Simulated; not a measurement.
Start from `FC(F)(F)O[SiH](OC(F)(F)F)OC(F)(F)F` and change one atom or group to get `FC(F)(F)O[SiH2]OC(F)(F)F`.

PBE0-D4/def2-TZVP geometries, multiplicity 1. Each molecule was computed in one conformer, which needn't be the lowest.

| property | `FC(F)(F)O[SiH](OC(F)(F)F)OC(F)(F)F` |
| --- | --- |
| HOMO energy (B3LYP/def2-TZVPP) / eV | -10.63 |
| HOMO–LUMO gap (PBE/def2-TZVPP) / eV | 8.84 |
| size of the dipole moment (B3LYP/def2-TZVPP) / D | 0.95 |
| HOMO energy (ωB97M-V/def2-TZVPP) / eV | -13.23 |
| LUMO energy (ωB97M-V/def2-TZVPP) / eV | 2.46 |
| HOMO energy (PBE0/def2-TZVPP) / eV | -10.86 |

Question: What does the change do to each property? (Estimate.)

Answer: Computed: 
| property | `FC(F)(F)O[SiH2]OC(F)(F)F` | shift |
| --- | --- | --- |
| HOMO energy (B3LYP/def2-TZVPP) / eV | -10.08 | 0.55 |
| HOMO–LUMO gap (PBE/def2-TZVPP) / eV | 7.98 | -0.86 |
| size of the dipole moment (B3LYP/def2-TZVPP) / D | 2.24 | 1.29 |
| HOMO energy (ωB97M-V/def2-TZVPP) / eV | -12.58 | 0.65 |
| LUMO energy (ωB97M-V/def2-TZVPP) / eV | 1.82 | -0.64 |
| HOMO energy (PBE0/def2-TZVPP) / eV | -10.28 | 0.58 |

With PBE0 the HOMO rises by 0.58 eV and the LUMO falls by 0.51 eV, so the gap narrows by about 1.09 eV. PBE moves the HOMO by 0.40 eV and ωB97M-V by 0.65 eV. Dipoles are sizes alone; their direction can turn.

B3LYP here is the variant with VWN-RPA as its local correlation; programs differ in this.

Positive LUMOs are unbound, so they and the gaps depend on the basis.

Wall-clock times of runs on species here (13 to 17 atoms): PBE0-D4/def2-TZVPP single point (2 runs), 2.1 to 3.3 s each on one NVIDIA H100 GPU, with 4 to 10 threads; PBE0-D4/def2-TZVP vibrational analysis, 1.7 min on one NVIDIA H100 GPU, with 4 threads. The processor was AMD EPYC 7R13. The hosts and some GPUs were shared, so the times are rough. The program was a development build.
